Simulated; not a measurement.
Species: the germanium ion Ge2+. Configuration: [Ne] 3s2 3p5 3d10 4s2 5s1 (not the ground configuration). Method: scalar-relativistic Kohn-Sham, LDA (Slater exchange, Perdew-Wang correlation), spin-polarised, spherical densities, finite nucleus; open shells are filled with parallel spins first; Fermi nuclear charge, rms radius 4.0742 fm; computed with a radial shooting solver on a logarithmic mesh with Libxc functionals.

X-ray form factor f0, the Fourier transform of the density (f0(0) = 30):

sin(theta)/lambda (1/angstrom),f0 (electrons)
0.05,29.382
0.1,28.003
0.15,26.506
0.2,25.011
0.25,23.449
0.3,21.844
0.4,18.766
0.5,16.047
0.6,13.718
0.8,10.233
1,8.107
1.25,6.636
1.5,5.750
2,4.394

Timing: the calculation behind this needed 0.16 s of wall time on one thread (processor not recorded).
